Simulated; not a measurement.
A nucleus of charge 92.8 with 90 electrons, 90 electrons, occupied as [Rn] 5f4. Calculated with a radial shooting solver on a logarithmic mesh with Libxc functionals: Dirac Kohn-Sham, LDA (Slater exchange, Perdew-Wang correlation), spin-unpolarised, spherical densities, finite nucleus; open shells fill j = l - 1/2 first; Fermi nuclear charge, rms radius 5.8571 fm.

Radial electron density D(r) = 4 pi r^2 rho(r):

r (bohr)   D(r) (e/bohr)
0.0009816          23.38
0.001134           28.15
0.001309           33.74
0.001524           40.60
0.00176            48.08
0.002049           57.05
0.002366           66.52
0.002755           77.44
0.003182           88.47
0.003674           99.85
0.004278           111.8
0.00494            122.3
0.005751           132.0
0.006642           139.1
0.007671           143.4
0.00893            144.6
0.01031            142.5
0.01201            137.8
0.01387            132.3
0.01601            127.9
0.01864            126.9
0.02153            131.2
0.02506            141.8
0.02895            155.7
0.0337             170.3
0.03892            178.9
0.04494            178.6
0.05232            168.6
0.06043            155.1
0.07034            145.9
0.08124            148.5
0.09382            160.9
0.1092             173.5
0.1261             172.0
0.1469             151.7
0.1696             125.5
0.1974             109.1
0.228              112.2
0.2633             123.5
0.3066             124.6
0.354              106.7
0.4122             77.35
0.476              54.83
0.5497             44.03
0.64               40.32
0.7391             36.53
0.8604             29.47
0.9937             22.14
1.148              16.57
1.336              12.80
1.543              10.08
1.796              7.244
2.074              4.654
2.415              2.461
2.789              1.121
3.221             0.4208
3.75              0.1191
4.33             0.02865
5.041           0.004969
5.822          0.0007432

D(r) has 4 maxima, at r = 0.00872, 0.0415, 0.116, 0.288 bohr, and minima at 0.0179, 0.0732, 0.205 bohr, inside which lie 2.08, 10.88, 30.13 electrons.

Time and hardware: the calculation behind this took 0.25 s (wall time) on one thread (processor not recorded).
